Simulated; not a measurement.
Pulling on the Si1–Cl3 bond in ClFSi (SMILES F[Si]Cl) (multiplicity 1 held, fragments rigid). Energies count from the point at 2.097 Å.
Geometry at that point (charge 0, multiplicity 1):
```json
[
 {"atom": "Si", "x (Å)": "0.3476", "y (Å)": "0.2675", "z (Å)": "0.7820"},
 {"atom": "F", "x (Å)": "0.9504", "y (Å)": "1.3420", "z (Å)": "-0.2547"},
 {"atom": "Cl", "x (Å)": "-0.7894", "y (Å)": "-0.9308", "z (Å)": "-0.5091"}
]
```

Restricted levels (R-, RO-) in cc, def2 and unpolarised 6-31G sets keep to the state of the molecule at rest. Unrestricted levels (U-) break spin symmetry where that is lower. Active spaces are followed from a long bond inwards. Levels need not reach the same state.

Cores are frozen in the correlated methods.

Run with an electronic-structure code (Gaussian orbitals).

```json
[
 {"level": "R-HF/cc-pV(D+d)Z", "energy at R = 6.709 Å (kJ/mol)": "602.1"},
 {"level": "R-MP2/cc-pV(D+d)Z", "energy at R = 6.709 Å (kJ/mol)": "547.7"},
 {"level": "R-SCS-MP2/cc-pV(D+d)Z", "energy at R = 6.709 Å (kJ/mol)": "531.2"},
 {"level": "R-CCSD/cc-pV(D+d)Z", "energy at R = 6.709 Å (kJ/mol)": "498.3"},
 {"level": "U-CCSD(T)/cc-pV(D+d)Z", "energy at R = 6.709 Å (kJ/mol)": "413.8"},
 {"level": "R-CCSDT(Q)/cc-pV(D+d)Z", "energy at R = 6.709 Å (kJ/mol)": "305.1"},
 {"level": "CASSCF(6,4)/cc-pV(D+d)Z", "energy at R = 6.709 Å (kJ/mol)": "___"},
 {"level": "FIC-NEVPT4(SD) on CASSCF(6,4)/cc-pV(D+d)Z", "energy at R = 6.709 Å (kJ/mol)": "417.7"},
 {"level": "FIC-MRCISD+Q on CASSCF(6,4)/cc-pV(D+d)Z", "energy at R = 6.709 Å (kJ/mol)": "409.4"}
]
```

At R = 6.709 Å restricted coupled cluster has broken down: R-CCSD ends too high and R-CCSDT(Q) far too low, which is a failure of these methods on a closed-shell reference and not the bond's true energy.

**Question.** Some entries are withheld; supply them.

**Answer.** 
- CASSCF(6,4)/cc-pV(D+d)Z, energy at R = 6.709 Å (kJ/mol): 374.5

Doubts at one or more of the structures used: a restricted determinant that unrestricted orbitals would lower (R-HF/cc-pV(D+d)Z, R-MP2/cc-pV(D+d)Z, R-SCS-MP2/cc-pV(D+d)Z, R-CCSD/cc-pV(D+d)Z, R-CCSDT(Q)/cc-pV(D+d)Z); other coupled-cluster roots lie near (R-CCSD/cc-pV(D+d)Z, R-CCSDT(Q)/cc-pV(D+d)Z); T1 above 0.05 (R-CCSD/cc-pV(D+d)Z, R-CCSDT(Q)/cc-pV(D+d)Z); a spin-contaminated determinant (U-CCSD(T)/cc-pV(D+d)Z); active orbitals that take no part (CASSCF(6,4)/cc-pV(D+d)Z, FIC-NEVPT4(SD) on CASSCF(6,4)/cc-pV(D+d)Z, FIC-MRCISD+Q on CASSCF(6,4)/cc-pV(D+d)Z).

The program is a quantum-chemistry and plane-wave code.
